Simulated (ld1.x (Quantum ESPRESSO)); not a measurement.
**Pa (Z = 91): TM pseudisation with LDA (PZ), fully relativistic reference atom.**

| Property | Result |
| --- | --- |
| Element | Pa |
| Generator | ld1.x (Quantum ESPRESSO) 7.5 |
| Type | norm-conserving Troullier–Martins (Kleinman–Bylander form) |
| Functional | LDA (PZ) |
| Relativity | fully relativistic |
| Frozen core | [Xe] 4f14 |
| Valence charge | 23 |
| Reference configuration | 5d10 5f2 6s2 6p6 6d1 7s1.5 7p0 (charge +0.5) |
| Partial waves | 6s (bound): rc 2.50 bohr; 5d (bound): rc 1.10 bohr; 5f (bound): rc 1.40 bohr; 6p (bound): rc 1.85 bohr |
| Local potential | the p channel |
| Core correction | a·sin(br)/r model core, default radius (core density twice the valence density) |

Open shells are filled in proportion to 2j + 1 (rel_dist='average').

Occupied shells without a wave of their own: 6d, 7s. They enter only through the test configuration that unscreens the potential, and ld1.x also counts them in the model core charge.

All-electron outer shells of the reference configuration (LDA (PZ), scalar-relativistic, ld1.x):

```csv
shell,level (eV),outermost node (bohr),outermost maximum (bohr)
5s,-297.61,0.38,0.65
5p,-199.75,0.41,0.71
5d,-96.01,0.43,0.82
6s,-48.79,0.80,1.39
6p,-25.41,0.91,1.65
7s,-6.79,1.79,3.45
5f,-5.36,0.45,1.11
6d,-5.16,1.10,2.46
7p,-3.26,2.25,4.72
```

Calculated quality:

```
Largest excitation error : +1618 meV (all-electron minus pseudo) for 5d10 5f2 6s2 6p6 6d0 7s2 7p0, out of 7 test configurations
```

A Bessel basis up to 400 Ry misses an occupied level by 4.54 Ry, so cutoffs and ghosts were not judged. The potential misses its own reference levels by up to 5.9 eV, so it is not fit for use. ld1.x takes every shell without a wave as core, so the model core holds the 6d, 7s electrons as well and exchange and correlation see them twice. This cancels in the reference configuration, but the file is broken for other ones, and its errors say nothing about a proper core correction.

Generation and tests took about 3.6 s on one core of a shared server CPU.
